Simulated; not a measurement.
Basis sets compared for CrCl tetracyanoporphyrin (C24H8ClCrN8). Total charge 0; quartet. Geometry PBE-D4/def2-SVP. The program on 2 threads of AMD EPYC 7R13 on a shared host and a share (18 GiB) of an NVIDIA H100 80GB HBM3; times are rough, and most runs start from earlier orbitals.

```xyz
42

N     0.098    4.695    3.825
C     0.087    3.792    3.075
C     0.076    2.693    2.156
C     1.112    1.744    2.268
C     2.177    1.817    3.241
C     2.971    0.719    3.034
C     2.382   -0.011    1.935
N     1.254    0.629    1.468
C     2.902   -1.215    1.417
C     4.087   -1.738    2.028
N     5.061   -2.164    2.527
C     2.350   -1.943    0.343
C     2.908   -3.172   -0.173
C     2.089   -3.570   -1.198
C     1.042   -2.580   -1.295
N     1.218   -1.585   -0.357
C    -0.011   -2.632   -2.231
C    -0.036   -3.744   -3.134
N    -0.054   -4.653   -3.876
C    -1.041   -1.676   -2.351
C    -2.105   -1.749   -3.325
C    -2.898   -0.651   -3.118
C    -2.309    0.080   -2.020
N    -1.168   -0.549   -1.567
C    -2.836    1.277   -1.494
C    -4.033    1.789   -2.091
N    -5.012    2.210   -2.584
C    -2.278    2.012   -0.428
C    -2.835    3.241    0.088
C    -2.017    3.638    1.114
C    -0.970    2.648    1.211
N    -1.132    1.665    0.257
H     2.291    2.615    3.984
H     3.879    0.420    3.569
H     3.813   -3.657    0.208
H     2.177   -4.454   -1.841
H    -2.218   -2.546   -4.069
H    -3.804   -0.349   -3.656
H    -3.738    3.728   -0.296
H    -2.103    4.523    1.755
Cr   -0.081   -0.077    0.095
Cl   -1.294   -1.220    1.506
```

The 6-31G sets use Cartesian d functions. B3LYP takes the VWN-RPA correlation. Single mean-field runs in def2-SVP, def2-mTZVP are fitted with def2-universal-jkfit.

Binding counts from free atoms (N quartet, C triplet, H doublet, Cr septet, Cl doublet) in the same basis, without a counterpoise term.

| level | functions | energy (Eh) | HOMO (eV) | LUMO (eV) | binding per atom (eV) | wall time |
| --- | --- | --- | --- | --- | --- | --- |
| r2SCAN-D4/def2-mTZVP | 687 | -2861.8497 | -6.54 | -4.79 | 5.64 | 14 s |
| B3LYP-D4/6-31G | 346 | -2861.8300 | -6.84 | -4.13 | 5.51 | 11 s |

(1) Estimate the rows for r2SCAN-D4/def2-SVP, B3LYP-D4/def2-SVP.

Answers

(1) 
```
             level  functions  energy (Eh)  HOMO (eV)  LUMO (eV)  binding per atom (eV)  wall time
r2SCAN-D4/def2-SVP        537   -2860.1631      -6.51      -4.75                   5.78       11 s
 B3LYP-D4/def2-SVP        537   -2861.0547      -6.89      -4.25                   5.76      8.6 s
```
